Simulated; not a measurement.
Correlation energies from several functionals, in hartree. Species: Mc [Rn] 5f14 6d10 7s2 7p3; C4+ [He]; H 1s1; B+ [He] 2s2. All-electron calculation, non-relativistic Kohn-Sham, exchange-only B88, spin-polarised, spherical densities, point nucleus. Program: a radial shooting solver on a logarithmic mesh with Libxc functionals. Every spin shell is full or empty, so the densities are truly spherical. Functionals are evaluated on that one density, not self-consistently.

functional       Mc        C4+           H         B+
PW92        -12.515   -0.17280   -0.021969   -0.25195
VWN5        -12.562   -0.17373   -0.021929   -0.25292
PZ          -12.532   -0.17221   -0.022110   -0.25175
Wigner      -6.1762   -0.10707           0   -0.19345
Chachiyo    -12.392   -0.16979   -0.021996   -0.24632
PBE         -7.6150  -0.046865  -0.0056752  -0.091534
PBEsol      -8.4574  -0.060250  -0.0076321   -0.11239
LYP         -6.3885  -0.050226           0   -0.10692
P86         -8.5129  -0.058188  -0.0023473   -0.10080
PW91        -8.1333  -0.056929  -0.0062942   -0.10243
OP (B88)    -6.3036  -0.071581           0   -0.11233
TPSS        -7.6069  -0.047851           0  -0.093229
revTPSS     -7.6597  -0.050122           0  -0.098525
SCAN        -7.6669  -0.042855           0  -0.090973
r2SCAN      -7.6688  -0.042855           0  -0.091219

Timing: 4 timed runs behind this needed 0.13 to 0.75 s of wall time each, on one thread (processor not recorded).
